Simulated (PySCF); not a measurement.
I4Sn, charge -1, doublet, geometry from GFN2-xTB (such geometries of metal compounds can be far from the true shape) (a state made from the parent by changing its charge; the spin is typed, not shown lowest) (core potentials on I, Sn). Base run: PySCF with DF-HF/def2-SV(P).

Here is a job for PySCF.
```python
from pyscf import gto, scf

mol = gto.M(
    atom='''
I    -1.73164608   -0.67562204   -2.19168261
Sn    0.00000000   -0.00000000    0.00000000
I     0.61281737    2.80611990   -0.09317679
I     2.43175902   -1.51862331   -0.19714775
I    -1.31293032   -0.61187455    2.48200714
''',
    basis='def2-sv(p)',
    ecp={'I': 'def2-sv(p)', 'Sn': 'def2-sv(p)'},
    charge=-1,
    spin=1,
    verbose=4,
)

mf = scf.UHF(mol)
mf = mf.density_fit(auxbasis='def2-universal-jkfit')
mf.kernel()
mf.analyze()
```

Variants of this job, named by their change:

```tsv
change	ΔE vs base (kcal/mol)	<S^2>	SCF cycles	outcome
base	0.000	0.788	12	converged
charge = 1; multiplicity = 2	-	-	50	not converged
charge = 0; multiplicity = 1	67.9	0.000	10	converged
reference = restricted open-shell	…	0.750	10	converged
charge = -1; multiplicity = 4; reference = restricted open-shell	-	-	50	not converged
charge = -2; multiplicity = 1	39.39	0.000	10	converged
charge = -1; multiplicity = 6	-	-	50	not converged
charge = 0; multiplicity = 3	-	-	50	not converged
charge = -1; multiplicity = 4	-	-	50	not converged
```

**Question.** What belongs in the gap?

**Answer.** 
- reference = restricted open-shell, ΔE vs base (kcal/mol): 2.80

Open shells are given as the SCF converged; they aren't shown to be the lowest states, and a large step between rows can be another state.

All states are at the same geometry, so the differences are vertical. Another spin state of an ion may lie lower. Anions depend strongly on diffuse functions, and one that lies above the neutral species isn't bound at this level. A row whose <S^2> is well above S(S+1) is a mixture of spin states.
